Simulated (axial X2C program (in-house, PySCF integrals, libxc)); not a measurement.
**Which molecule has these constants?**

All values come from calculations with an axial X2C code built on PySCF integrals, spin-free (one-electron X2C) or two-component (2c: spin–orbit coupling with atomic mean-field Coulomb and Gaunt terms, which also bring small scalar terms), in Dyall basis sets with cores contracted in-house; open shells are unrestricted.

A two-component PBE0 calculation in a Dyall 3-zeta basis gave Re = 1.831 Å, ωe = 784.4 cm⁻¹, De = 3.27 eV, Ω = 0.

Task: Which molecule is it?
A. RuF⁺
B. OsF⁺
C. HsF⁺

Result: C. The others have RuF⁺ 1.815 Å and 712.5 cm⁻¹ (Ω = 4); OsF⁺ 1.784 Å and 757.3 cm⁻¹ (Ω = 4).

Each entry is the lowest single determinant of a limited PBE0 search at one distance. De goes to single-determinant-based atoms at the same level (for ions the charge split of lowest energy) and is withheld (n/a) where an atom does not fit its ground term or J level. Main or longest-lived isotopes. One determinant is a doubtful description, or other states lie close, for HsF⁺, RuF⁺, OsF⁺; these need not be ground states, and all values refer to the states named. Some open-shell Ω = 0 determinants are out of reach, so the Ω given for RuF⁺, OsF⁺ need not be the lowest component. With several unpaired electrons the Ω given is that of one determinant, not necessarily of the lowest component. Some light 2c atoms are not at their ground J level, so De misses part of their lowering (0.04 eV or less). The functionals have no current term, which raises determinants with orbital currents.

Cost: 3 timed runs behind this (inputs of 2 atoms) took 5.8 to 9.7 s of wall time each, on one thread of various Arm Neoverse and Intel Xeon processors. The hosts were shared with other jobs, which can slow a run.
